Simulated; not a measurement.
A geometry relaxed with PBE0-D3(BJ)/def2-TZVP, charge 0, multiplicity 1:

```xyz
10

O     -0.9114    -0.5580    -1.1311
C     -0.4249     0.5555    -0.4000
C      0.4787     0.1059     0.7248
O      1.5461    -0.6700     0.2429
H     -1.5544    -1.0208    -0.5867
H      0.1456     1.1519    -1.1155
H     -1.2447     1.1739    -0.0126
H     -0.1129    -0.4554     1.4676
H      0.9045     0.9744     1.2351
H      1.1734    -1.2573    -0.4244
```

Write the SMILES and the bond lengths and angles.

`OCCO`
Bonded distances (Å): O1–C2 1.418, O1–H5 0.961, C2–C3 1.511, C2–H6 1.092, C2–H7 1.098, C3–O4 1.405, C3–H8 1.103, C3–H9 1.094, O4–H10 0.964. Angles (°): C2–O1–H5 108.4, O1–C2–C3 110.8, O1–C2–H6 105.7, O1–C2–H7 111.6, C3–C2–H6 109.7, C3–C2–H7 110.6, H6–C2–H7 108.3, C2–C3–O4 111.3, C2–C3–H8 109.4, C2–C3–H9 110.1, O4–C3–H8 110.9, O4–C3–H9 107.6, H8–C3–H9 107.4, C3–O4–H10 106.3.
